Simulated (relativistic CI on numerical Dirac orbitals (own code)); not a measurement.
Magnetism of Bk2+, 5f9, in a crystal field

Calculated by Dirac-Coulomb-Breit CI, separate exchange-only KLI orbitals for each configuration, a model potential for QED, one configuration in a parametric crystal field, unscaled Slater integrals (own radial code).

Field parameters in Wybourne normalisation. The field is a parameter set, without covalency.

S is read from ⟨S²⟩ = S(S + 1).

Powder χT (cm³ K mol⁻¹) by Van Vleck's formula, with temperature-independent terms:

| Field | 2 K | 5 K | 10 K | 20 K | 50 K | 100 K | 200 K | 300 K |
| --- | --- | --- | --- | --- | --- | --- | --- | --- |
| D3h, B20 = 380, B40 = 10, B60 = 130, B66 = 130 cm⁻¹ | 12 | 12.2 | 12.5 | 12.9 | 13.2 | 13.4 | 13.5 | 13.5 |
| D3h, B20 = 580, B40 = -610, B60 = -290, B66 = 1170 cm⁻¹ | 5.46 | 8.27 | 10.7 | 12.2 | 12.9 | 13.1 | 13.3 | 13.4 |

(1) For D3h, B20 = 580, B40 = -610, B60 = -290, B66 = 1170 cm⁻¹: what effective moment follows at 300 K?

Results:

(1) μ_eff = √(8χT) = 10.36 μB. The LS value g√(J(J + 1)) of the free ion's 6H°_15/2 level is 10.65 μB. The level holds only 79 % of that term, so intermediate coupling accounts for much of any difference.
